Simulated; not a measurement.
Reaction (formal exchange of groups at a Zn–C bond): `[F][Zn][C]1=CC1` + `[SiH3]CS` → `[F][Zn][CH2][SiH3]` + `SC1=CC1`

Isolated molecules relaxed with PBE0-D4/def2-TZVP; ΔE leaves out vibrations. CBS: MP2 limit from def2 TZ/QZ plus the TZ coupled-cluster correction, frozen cores. DFT in def2-TZVPP. B3LYP here is the variant with VWN-RPA as its local correlation; programs differ in this. Scalar relativity is left out up to krypton. Each species was taken in one conformer, which may not be the lowest.

```
             level  ΔE (kJ/mol)  difference from CCSD(T)/CBS
           PBE0-D4        -15.7                         -6.8
          B3LYP-D4        -13.3                         -4.4
            B2PLYP        -11.2                         -2.3
            r2SCAN        -17.5                         -8.6
              PBE0        -15.8                         -6.9
SCS-MP2/def2-TZVPP         -6.7                          2.2
CCSD(T)/def2-TZVPP         -5.9                          3.0
     HF/def2-QZVPP          2.0                         10.9
    MP2/def2-QZVPP        -12.6                         -3.7
    CCSD/CBS(def2)         -7.2                          1.7
       CCSD(T)/CBS         -8.9                            0
```

Largest T1 diagnostic among the species: 0.015.

In def2-TZVPP, CCSD(T) changes the Hartree–Fock value by −8.7 kJ/mol (the triples alone add −1.7 kJ/mol) and MP2 by −13.4 kJ/mol. From PBE to PBE0 (25 % exact exchange), in def2-TZVPP and without D4, ΔE moves by +3.9 kJ/mol.

CCSD(T)/CBS has its own doubt, a few kJ/mol, so smaller differences from it don't rank the levels.

Wall-clock times of runs on species here (8 to 9 atoms): PBE0-D4/def2-TZVPP single point (4 runs), 2 to 3.3 s each on 2 to 4 threads; MP2/def2-QZVPP single point (2 runs), 16 to 20 s each on 2 threads; PBE0-D4/def2-TZVP relaxation (4 runs), 17 to 23 s each on 2 to 4 threads; PBE0-D4/def2-TZVP vibrational analysis (3 runs), 83 s to 1.7 min each on 2 to 4 threads. They ran on various Arm Neoverse and Intel Xeon processors. The hosts were shared with other jobs. The program was a development build.
